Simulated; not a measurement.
C V, 2 electrons, occupied as [He]. All-electron calculation, scalar-relativistic Kohn-Sham, SCAN, spin-polarised, spherical densities, finite nucleus; meta-GGA in the generalised Kohn-Sham scheme; Fermi nuclear charge, rms radius 2.4702 fm. Program: a radial shooting solver on a logarithmic mesh with Libxc functionals.

Radial electron density D(r) = 4 pi r^2 rho(r):

r (bohr),D(r) (e/bohr)
0.00837,0.09884
0.01006,0.1399
0.01209,0.1972
0.01454,0.2766
0.01747,0.3857
0.02117,0.5415
0.02545,0.7432
0.03059,1.009
0.03677,1.354
0.0442,1.790
0.05312,2.325
0.06386,2.957
0.07676,3.667
0.09226,4.411
0.1118,5.148
0.1344,5.713
0.1615,6.024
0.1942,5.976
0.2334,5.515
0.2805,4.671
0.3372,3.570
0.4053,2.415
0.4872,1.412
0.5903,0.6687
0.7096,0.2634
0.8529,0.08058
1.025,0.01821
1.232,0.002865
1.481,0.0002922

D(r) has 1 maximum, at r = 0.174 bohr.

Timing: the run behind this took 0.07 s (wall time) on one thread (processor not recorded).
